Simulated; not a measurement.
Species: Cf+. Configuration: [Rn] 5f10 7s1. Method: Dirac Kohn-Sham, BLYP, spin-unpolarised, spherical densities, finite nucleus; open shells fill j = l - 1/2 first; Fermi nuclear charge, rms radius 5.84 fm (estimated from 0.836 A^(1/3) + 0.57 fm); computed with a radial shooting solver on a logarithmic mesh with Libxc functionals.

Normalised radial functions P(r) = r R(r) (large component), r in bohr:

r,6p1/2,5f5/2
0.0005125,0.0088,0.0000
0.0007057,0.0116,0.0000
0.0009641,0.0152,0.0000
0.001328,0.0201,0.0000
0.001828,0.0268,0.0000
0.002518,0.0361,0.0000
0.00344,0.0486,0.0000
0.004737,0.0662,0.0000
0.006524,0.0897,0.0001
0.008984,0.1194,0.0002
0.01227,0.1518,0.0005
0.0169,0.1803,0.0014
0.02328,0.1863,0.0041
0.03206,0.1431,0.0115
0.04379,0.0322,0.0295
0.06031,-0.1342,0.0718
0.08305,-0.2544,0.1563
0.1144,-0.1739,0.2932
0.1563,0.1227,0.4460
0.2152,0.3580,0.5144
0.2963,0.1332,0.3431
0.4081,-0.3875,-0.1111
0.5575,-0.4666,-0.6438
0.7678,0.1685,-0.9684
1.057,0.8496,-0.9321
1.456,0.9414,-0.6764
1.989,0.5930,-0.4041
2.739,0.2264,-0.1993
3.772,0.0499,-0.0805
5.195,0.0055,-0.0245
7.097,0.0003,-0.0051
9.774,0.0000,-0.0005

6p1/2: eigenvalue -40.514 eV, 4 radial nodes at r = 0.0468, 0.139, 0.322, 0.718 bohr, <r> = 1.46 bohr, 90 % of the charge inside 2.12 bohr. 5f5/2: eigenvalue -11.080 eV, 1 radial node at r = 0.382 bohr, <r> = 1.18 bohr, 90 % of the charge inside 1.92 bohr.

Timing: the calculation behind this took 5.5 s (wall time) on one thread (processor not recorded).
